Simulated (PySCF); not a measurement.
The gradient vanishes at this geometry of CH3B (point group C2v).

```xyz
5

B      0.8226     0.0030    -0.1287
C     -0.5515    -0.0020     0.0868
H      2.0040     0.0072    -0.3140
H     -1.1625     0.9159     0.0430
H     -1.1135    -0.9239     0.3145
```
Charge 0, spin multiplicity 1.

Is this stationary point a minimum or a saddle point for PBE-D3(BJ)/def2-SVP, restricted, density fitting in PySCF? Give the evidence from the Hessian.

Minimum. Modes (cm⁻¹): 357, 605, 681, 876, 1186, 1480, 2754, 3082, 3159. Grid noise in these wavenumbers is a few cm⁻¹.
